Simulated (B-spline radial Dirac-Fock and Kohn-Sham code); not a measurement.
**Energy-loss ionisation edge L2 of Ni**

System: neutral nickel, [Ar] 3d8 4s2. Method: the first Born approximation with generalised oscillator strengths from a Dirac-Hartree-Slater potential (longitudinal and transverse terms; continuum final states only, so no white lines or fine structure). Computed with a radial finite-basis atomic code. The edge is taken at 870.0 eV (tabulated value).

Input of the calculation (task.json; shells as n, l, electrons):

```json
{"items": [{
  "Z": 28,
  "q": 0,
  "cfg": [[1, 0, 2], [2, 0, 2], [2, 1, 6], [3, 0, 2], [3, 1, 6], [3, 2, 8], [4, 0, 2]],
  "A": 58,
  "rrms": 3.7757,
  "do": "eels",
  "beams": [[60, 5], [60, 10], [60, 20], [60, 100], [80, 10], [80, 100], [100, 10], [120, 5], [200, 5], [200, 50], [300, 5], [300, 10], [300, 20], [300, 50]],
  "edges": {"L2": 870.0}
}]}
```

Command: `python xray2_run.py task.json out`

Edge shape dσ/dE in barn per eV:

```tsv
E − edge (eV)	60 kV, 20 mrad	200 kV, 50 mrad	300 kV, 50 mrad
1	4.08	4.45	3.91
3	5.18	5.57	4.89
6	6.43	6.87	6.02
10	7.56	8.06	7.06
15	8.38	8.93	7.83
20	8.74	9.34	8.18
30	8.71	9.39	8.23
40	8.34	9.07	7.96
50	7.95	8.73	7.67
65	7.44	8.29	7.29
80	6.99	7.91	6.95
100	6.42	7.40	6.52
125	5.74	6.78	5.98
150	5.15	6.23	5.51
200	4.21	5.34	4.74
250	3.45	4.60	4.09
300	2.85	3.98	3.56
```

For the first setting the maximum lies 20 eV above the edge. The intensity 300 eV above the edge is 33 % of the maximum.
